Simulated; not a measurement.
Cost and result for the atomization energy of CH8GeOSi (`CO[SiH2][GeH3]`) (12 atoms, 11 bonds).

Z-matrix (Å, degrees):
```
C
O 1 1.408
H 1 1.091 2 108.2
H 1 1.096 2 111.6 3 119.2
H 1 1.096 2 111.6 3 -119.3
Si 2 1.646 1 122.8 3 177.1
Ge 6 2.388 2 112.4 1 62.4
H 6 1.483 2 106.0 1 -176.9
H 6 1.493 2 110.4 1 -58.5
H 7 1.540 6 111.7 2 -61.8
H 7 1.538 6 111.6 2 59.1
H 7 1.539 6 109.8 2 179.0
```

Charge 0, multiplicity 1. Correlated methods include outer-core shells of Ge, which these sets cover unevenly. Scalar relativity is left out up to krypton. The structure was optimised at the PBE0-D4/def2-TZVP level. It is one conformer, not always the lowest. Program: an electronic-structure code. All runs use 4 threads of an Arm Neoverse V1 on a shared host. Times are those of one run each, without the atoms' runs, and a repeat can differ threefold. Electronic energies, without spin–orbit coupling; frozen cores. CCSD(T)/CBS adds CCSD(T) − MP2 in def2-TZVPP to the MP2 limit, and its time is that of the two runs behind it. T1 = 0.012. With those shells the extrapolation isn't a true limit. B3LYP takes the VWN-RPA correlation (the form of Gaussian; ORCA's B3LYP/G). HSE06 is the plane-wave form, built on full-range PBE exchange.

CCSD(T)/CBS is a level of theory with its own doubt, some kJ/mol a heavy atom from the limit and from the frozen cores, so smaller differences don't rank the functionals.

```tsv
level	functions	wall time	atomization (kJ/mol)	difference from CCSD(T)/CBS	per bond
LDA (SPW92)/def2-TZVPP	264	1.4 s	4379.8	477.4	43.4
revPBE-D4/def2-TZVPP	264	2.3 s	3810.0	-92.4	-8.4
BHLYP-D4/def2-TZVPP	264	3.8 s	3806.6	-95.8	-8.7
HSE06-D4/def2-TZVPP	264	4 s	3851.7	-50.7	-4.6
r2SCAN-D4/def2-TZVPP (with forces)	264	6 s	3890.9	-11.5	-1.0
B3LYP-D4/def2-TZVPP (with forces)	264	6 s	3880.1	-22.3	-2.0
B2PLYP/def2-TZVPP	264	6.5 s	3837.5	-64.9	-5.9
CCSD(T)/def2-SVP	118	8.5 s	3654.7	-247.7	-22.5
ωB97X-V/def2-TZVPP	264	9.5 s	3911.0	8.6	0.8
ωB97M-V/def2-TZVPP (with forces)	264	14 s	3882.1	-20.3	-1.8
MP2/def2-QZVPP	513	29 s	3864.9	-37.5	-3.4
CCSD(T)/def2-TZVPP	264	3.8 min	3813.8	-88.6	-8.1
CCSD(T)/CBS(def2)	–	4.3 min	3902.4	0.0	0.0
```

At CCSD(T), def2-SVP lies −247.7 kJ/mol from the extrapolated value and def2-TZVPP −88.6 kJ/mol: correlation converges slowly with the basis, and small sets miss more of it in the bonded molecule than in its fragments. Leaving LDA and LC-ωPBE aside and taking each functional with its dispersion term where it has one, the values, not all of them listed here, spread over 104.7 kJ/mol, from BHLYP-D4 to B97M-V. LDA lies +515.5 kJ/mol from PBE without D4, its usual overbinding. From r2SCAN to r2SCAN0 (25 % exact exchange), in def2-TZVPP and without D4, the atomization energy moves by −45.0 kJ/mol: exact exchange takes away binding that semilocal exchange gives to molecules.

For some Ge, Se and Sn compounds the MP2-based and the directly extrapolated limit differ by 10 to 25 kJ/mol.
